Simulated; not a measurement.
Gas-phase reaction R1 → P1 + P2, each structure at its B3LYP-D3(BJ)/def2-TZVP stationary point, reached from a drawn start (curvature not checked).
R1, F4Re (SMILES [F][Re]([F])([F])[F]) (charge 0, multiplicity 4):
```json
[
 {"atom": "Re", "x (Å)": "0.0000", "y (Å)": "0.0000", "z (Å)": "0.0000"},
 {"atom": "F", "x (Å)": "0.8991", "y (Å)": "0.8591", "z (Å)": "1.4007"},
 {"atom": "F", "x (Å)": "0.8548", "y (Å)": "-0.8756", "z (Å)": "-1.4181"},
 {"atom": "F", "x (Å)": "-0.8824", "y (Å)": "0.8952", "z (Å)": "-1.3886"},
 {"atom": "F", "x (Å)": "-0.8714", "y (Å)": "-0.8786", "z (Å)": "1.4060"}
]
```
P1, F3Re (SMILES [F][Re]([F])[F]) (charge 0, multiplicity 5, Z-matrix in Å and degrees):
```
Re
F 1 1.8900
F 1 1.8910 2 137.47
F 1 1.8911 2 137.49 3 -180.00
```
P2: F atom, charge 0, multiplicity 2.

P less R. No zero-point or thermal terms; open shells are unrestricted; no spin–orbit coupling. The spin states of the d-block species are the ones drawn and need not be the lowest.

Cores are frozen in the correlated methods. CBS(a, b) extrapolates the correlation energy as X⁻³ and adds the Hartree–Fock energy of set b.

Run with an electronic-structure code (Gaussian orbitals). Each number belongs to the level named beside it. Elements past Kr take the def2 small-core potentials, without spin–orbit coupling.

Question: What reaction energy does r2SCAN/def2-TZVPP give?

Answer: 4.54 eV

Question: Predict the reaction energy from PBE0/def2-TZVPP.

Answer: 4.31 eV

Question: Estimate the reaction energy that MP2/CBS(def2-TZVPP, def2-QZVPP) returns for this input.

Answer: 4.61 eV

The program is an electronic-structure code.
